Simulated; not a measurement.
Consider the redistribution: `C[Si](N)(S)Cl` + `[Cl][GaH][Br]` → `C[SiH](S)Cl` + `[NH2][Ga]([Cl])[Br]`.

Program: an electronic-structure code. Geometries: PBE0-D4/def2-TZVP. ΔE: electronic, gas phase. CBS: MP2 limit from def2 TZ/QZ plus the TZ coupled-cluster correction, frozen cores. DFT in def2-TZVPP. B3LYP here is the variant with VWN-RPA as its local correlation; programs differ in this. For Br, Ga outer-core shells are correlated without core-valence functions, which leaves a few kJ/mol of doubt a bond. Scalar relativity is left out up to krypton. Each species was taken in one conformer, which may not be the lowest.

| level | ΔE (kJ/mol) | difference from CCSD(T)/CBS |
| --- | --- | --- |
| PBE-D4 | 30.4 | 6.0 |
| r2SCAN-D4 | 31.2 | 6.8 |
| PBE0-D4 | 31.0 | 6.6 |
| B3LYP-D4 | 31.7 | 7.3 |
| ωB97X-V | 28.6 | 4.2 |
| ωB97M-V | 33.6 | 9.2 |
| B2PLYP | 25.6 | 1.2 |
| PBE | 27.9 | 3.5 |
| r2SCAN | 30.5 | 6.1 |
| PBE0 | 28.9 | 4.5 |
| B3LYP | 27.8 | 3.4 |
| HF/def2-TZVPP | 26.8 | 2.4 |
| MP2/def2-TZVPP | 22.8 | -1.6 |
| SCS-MP2/def2-TZVPP | 21.6 | -2.8 |
| CCSD/def2-TZVPP | 23.4 | -1.0 |
| CCSD(T)/def2-TZVPP | 23.1 | -1.3 |
| HF/def2-QZVPP | 27.1 | 2.7 |
| MP2/def2-QZVPP | 23.6 | -0.8 |
| SCS-MP2/def2-QZVPP | 22.6 | -1.8 |
| HF/CBS(def2) | 27.2 | 2.8 |
| MP2/CBS(def2) | 24.1 | -0.3 |
| CCSD/CBS(def2) | 24.7 | 0.3 |
| CCSD(T)/CBS | 24.4 | 0 |

Largest T1 diagnostic among the species: 0.010.

The D4 term adds +3.9 kJ/mol with B3LYP and +2.1 kJ/mol with PBE0; it sums over pairs of atoms, weighted by their polarisabilities, and B3LYP, whose exchange is more repulsive, gets the larger term. In def2-TZVPP, CCSD(T) changes the Hartree–Fock value by −3.7 kJ/mol (the triples alone add −0.2 kJ/mol) and MP2 changes it by −4.0 kJ/mol.

CCSD(T)/CBS has its own doubt, a few kJ/mol and more with outer-core shells, so smaller differences from it don't rank the levels.

Wall times of runs on species here (4 to 11 atoms): PBE-D4/def2-TZVPP single point (4 runs), 1.4 to 3.4 s each; r2SCAN-D4/def2-TZVPP single point (4 runs), 2.9 to 6 s each; B3LYP-D4/def2-TZVPP single point (4 runs), 2.7 to 6.5 s each; wB97M-V/def2-TZVPP single point (4 runs), 6.5 to 15 s each; PBE0-D4/def2-TZVP relaxation (4 runs), 13 to 43 s each; PBE0-D4/def2-TZVP vibrational analysis (3 runs), 33 s to 2.1 min each. They ran on 2 to 4 threads of Arm Neoverse V1 (where recorded). Some hosts were shared, and the program was a development build.
